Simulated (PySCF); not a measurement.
A single-point calculation

[Ra(NCS)]+ (singlet). PySCF 2.14.0, RKS PBE0, Ra CRENBL with ECP78, N def2-SVP, C def2-SVP, S def2-SVP; non-relativistic Hamiltonian with scalar-relativistic core potentials where named; density fitting; no spin-orbit coupling. Purpose: singlet excitations, Tamm-Dancoff PBE0.

```python
mol = gto.M(atom='''
Ra    -0.00000     0.00000    -0.71299
N      0.00000     0.00000     1.70540
C     -0.00000     0.00000     2.91497
S     -0.00000    -0.00000     4.48908''',
    basis={'Ra': 'CRENBL', 'N': 'def2-SVP', 'C': 'def2-SVP', 'S': 'def2-SVP'},
    ecp={'Ra': 'CRENBL'},
    charge=1, spin=0)
mf = dft.RKS(mol, xc='PBE0')
mf.grids.atom_grid = (50, 194)
mf = mf.density_fit()  # fitting sets: Ra AutoAux, N def2-universal-JKFIT, C def2-universal-JKFIT, S def2-universal-JKFIT
mf.conv_tol = 1e-08; mf.max_cycle = 55
mf.kernel(dm0)  # dm0: converged density of the relaxed state
td = mf.TDA(); td.nstates = 8; td.kernel()
```

Run from Python with OMP_NUM_THREADS=2; the lines above give its settings. Where DIIS fails, smearing, a level shift and second-order steps follow.
It took 8 s on 2 threads of Arm Neoverse V1 (shared host), from an already converged density.

(1) Where do the frontier levels lie, over both spins?

(2) What are the Mulliken charges and spins?

(3) Which singlet excitations follow (Tamm-Dancoff, 8 states)?

The geometry was relaxed with PBE0 (Ra CRENBL with ECP78, N def2-SVP, C def2-SVP, S def2-SVP).

## Answers

(1) HOMO -9.54 eV, LUMO -6.25 eV. 

(2) 
| atom | charge (e) | spin (e) |
| --- | --- | --- |
| Ra1 | 1.560 | 0.000 |
| N2 | -0.485 | 0.000 |
| C3 | 0.021 | 0.000 |
| S4 | -0.096 | 0.000 |

(3) 
```tsv
state	eV	oscillator strength
1	2.49	0.0004
2	2.49	0.0004
3	3.80	0.0000
4	3.80	0.0000
5	3.83	0.0009
6	3.83	0.0009
7	3.83	0.0000
8	3.89	0.0000
```
Functionals without range separation put charge-transfer states too low; the basis has no diffuse functions.
